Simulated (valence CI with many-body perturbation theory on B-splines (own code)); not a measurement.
## Md LI: magnetic and hyperfine properties of the levels

Computed by configuration interaction combined with many-body perturbation theory (CI+MBPT): five valence electrons over a frozen Dirac-Fock core [Kr] 4d10, a basis of 7 s, 7 p, 7 d, 7 f, 4 g, 2 h functions for each j, with the one-electron correlation potential Σ1 (screened to all orders), the two-electron term Σ2, the three-electron term Σ3, Breit, model QED; selected single and double excitations, second order for the rest (own B-spline code, finite nucleus).

No measured spectrum was set against this ion. As an estimate, large intervals hold to a few tenths of a per cent, small ones and those within an open d or f shell to about a per cent. Among the levels kept, up to 520 cm⁻¹ of a level comes from second order outside the variational space, and about a tenth of that is noise between levels of different J, which matters for small intervals. Only levels of the ground parity were solved; by the run's estimate the other parity begins above the list, which can be wrong where configurations are misplaced.

A/g_I is the dipole constant over the nuclear g factor μ/I (μ in nuclear magnetons, uniformly magnetised nucleus), B/Q the quadrupole constant per barn. Both hold the static response of the core; the bare values leave it out. Large factors of s and p1/2 electrons are usually good to 5 to 10 %; those of open d and f shells near neutrality can be off by tens of per cent, and small factors of p3/2, d and f electrons come from cancelling terms and can be off by a factor of two or in sign, in half-filled shells by more. B is blank for J = 1/2, where it vanishes, and for nearly pure S terms. Energies count from the lowest level.

Levels are named by their leading jj configuration (3d3/2^4 stands for four electrons in 3d with j = 3/2), which in mixed levels can hold well under half, so a name can repeat and another be missing. Letters in brackets count levels of one name in rising energy.

```tsv
Level	E (cm⁻¹)	g	A/g_I (MHz)	A/g_I bare	B/Q (MHz/b)	B/Q bare
(4f5/2^5) J=5/2	0	0.751	19300	18600	-19300	-17600
(4f5/2^4 4f7/2) J=7/2 [a]	157160	0.972	13200	13300	-16000	-14700
(4f5/2^4 4f7/2) J=5/2 [a]	169620	0.908	15600	15600	-11400	-10300
(4f5/2^4 4f7/2) J=3/2 [a]	177210	0.837	18600	18400	-5690	-5030
(4f5/2^4 4f7/2) J=1/2	193650	-0.067	43300	39500		
(4f5/2^4 4f7/2) J=15/2	201890	0.989	13700	14000	4610	3730
(4f5/2^4 4f7/2) J=9/2 [a]	207610	1.002	13000	13400	-7580	-7030
(4f5/2^4 4f7/2) J=11/2 [a]	220650	0.999	13400	13800	-1380	-1430
(4f5/2^4 4f7/2) J=13/2	226360	0.991	13600	14000	-1400	-1550
(4f5/2^4 4f7/2) J=7/2 [b]	238610	1.070	11400	12100	1060	901
(4f5/2^4 4f7/2) J=9/2 [b]	261890	1.077	11600	12300	13100	11800
(4f5/2^4 4f7/2) J=5/2 [b]	279790	1.250	6950	8400	2670	2290
(4f5/2^4 4f7/2) J=11/2 [b]	290010	1.105	11200	12100	24800	22300
(4f5/2^4 4f7/2) J=3/2 [b]	301080	1.501	-783	1570	10700	9580
(4f5/2^3 4f7/2^2) J=9/2 [a]	347250	1.026	11300	11600	-12400	-11300
(4f5/2^3 4f7/2^2) J=5/2 [a]	355110	0.911	15800	15800	-13100	-11900
(4f5/2^3 4f7/2^2) J=15/2 [a]	363700	1.056	11800	12500	-3090	-3140
(4f5/2^3 4f7/2^2) J=3/2 [a]	366780	0.758	19400	18700	271	164
(4f5/2^3 4f7/2^2) J=11/2 [a]	367540	1.040	11600	12000	-8860	-8120
(4f5/2^3 4f7/2^2) J=7/2 [a]	369920	1.043	10600	10900	246	229
(4f5/2^3 4f7/2^2) J=1/2	371940	0.203	40200	38200		
(4f5/2^3 4f7/2^2) J=13/2 [a]	374250	1.047	11800	12400	-6600	-6150
(4f5/2^3 4f7/2^2) J=17/2 [a]	380500	1.016	12600	13000	12200	10800
(4f5/2^4 4f7/2) J=7/2 [c]	386740	1.245	7400	8880	23300	20900
(4f5/2^3 4f7/2^2) J=5/2 [b]	394620	1.144	7830	8560	1820	1700
(4f5/2^3 4f7/2^2) J=7/2 [b]	397310	1.015	13400	14000	-203	-214
(4f5/2^3 4f7/2^2) J=9/2 [b]	401380	1.077	10600	11200	10900	9760
(4f5/2^3 4f7/2^2) J=15/2 [b]	407490	1.002	12900	13300	2210	1970
(4f5/2^3 4f7/2^2) J=19/2	410180	1.027	12500	13000	18600	16600
(4f5/2^3 4f7/2^2) J=9/2 [c]	410630	1.034	12200	12700	-968	-921
(4f5/2^3 4f7/2^2) J=21/2	411740	1.029	12600	13100	24800	22100
(4f5/2^3 4f7/2^2) J=3/2 [b]	411950	1.562	-6020	-3960	8240	7390
(4f5/2^3 4f7/2^2) J=17/2 [b]	417300	0.997	13400	13800	-296	-258
(4f5/2^3 4f7/2^2) J=11/2 [b]	417330	1.019	12900	13400	-1540	-1460
(4f5/2^3 4f7/2^2) J=13/2 [b]	418940	0.999	13600	14000	-1020	-930
(4f5/2^3 4f7/2^2) J=13/2 [c]	423620	1.015	12600	13000	1100	974
(4f5/2^3 4f7/2^2) J=11/2 [c]	432540	1.111	9820	10600	22100	19800
(4f5/2^3 4f7/2^2) J=9/2 [d]	432770	1.052	12100	12700	1890	1660
(4f5/2^3 4f7/2^2) J=5/2 [c]	435190	0.845	17900	17700	9020	8080
(4f5/2^3 4f7/2^2) J=15/2 [c]	447960	1.066	11400	12000	7610	6570
```

The run behind this needed 7.5 min of wall time on one thread of AMD EPYC 9R14 (Zen 4). The host was shared, so the time is rough.
